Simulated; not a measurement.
Reactions of dimethyl selenide.

Program: an electronic-structure code. Geometries: PBE0-D4/def2-TZVP. ΔE: electronic, gas phase. CCSD(T)/CBS adds triple-zeta CCSD(T) − MP2 to the extrapolated MP2 energy (def2 sets, frozen cores). This one scheme is used for every species. DFT in def2-TZVPP. B3LYP here is the variant with VWN-RPA as its local correlation; programs differ in this. Triplets are unrestricted, without spin–orbit coupling. For As, Se, V outer-core shells are correlated without core-valence functions, which leaves a few kJ/mol of doubt a bond. Scalar relativity is left out up to krypton. One conformer a species, not always the lowest.

| reaction | CCSD(T)/CBS(def2) (kJ/mol) |
| --- | --- |
| dimethyl selenide + PH₃ → `C[Se]P` + CH₄ | ? |
| dimethyl selenide + `C#N` → `C[Se]C#N` + CH₄ | -23 |
| dimethyl selenide + `[F][AlH][F]` → `C[Se][Al]([F])[F]` + CH₄ | -158 |
| dimethyl selenide + `NC(O)O` → `CNC(O)O` + `C[SeH]` | 38 |
| dimethyl selenide + `[O]=[V]([OH])([OH])[OH]` → `C[O][V](=[O])([OH])[OH]` + `C[SeH]` | 51 |
| dimethyl selenide + `CO[SiH2]N` → `CN[SiH2]OC` + `C[SeH]` | 43 |
| dimethyl selenide + arsine → `C[Se][AsH2]` + CH₄ | ? |
| dimethyl selenide + BH₃ → `B[Se]C` + CH₄ | ? |
| dimethyl selenide + `C[SiH2]N[SiH3]` → `C[SiH2]N(C)[SiH3]` + `C[SeH]` | 43 |
| dimethyl selenide → `[CH2]` (triplet) + `C[SeH]` | 437 |

Question: Fill in the missing values. (Estimate.)

Answer: The calculation gave: dimethyl selenide + PH₃ → `C[Se]P` + CH₄: -68.6 kJ/mol; dimethyl selenide + arsine → `C[Se][AsH2]` + CH₄: -82.0 kJ/mol; dimethyl selenide + BH₃ → `B[Se]C` + CH₄: -155.5 kJ/mol.

Largest T1 diagnostic: 0.032, for `[O]=[V]([OH])([OH])[OH]`, so its coupled-cluster energy is less sure.

Wall-clock times of runs on species here (3 to 16 atoms): PBE0-D4/def2-TZVPP single point (22 runs), 0.25 to 4 s each on 2 to 4 threads, plus one NVIDIA H100 GPU for 3 of the runs; PBE0-D4/def2-TZVP vibrational analysis (19 runs), 1.7 s to 3.3 min each on 2 to 4 threads, plus one NVIDIA H100 GPU for 2 of the runs. They ran on various AMD EPYC, Arm Neoverse and Intel Xeon processors (where recorded). Some hosts and some GPUs were shared, so the times are rough. The program was a development build.
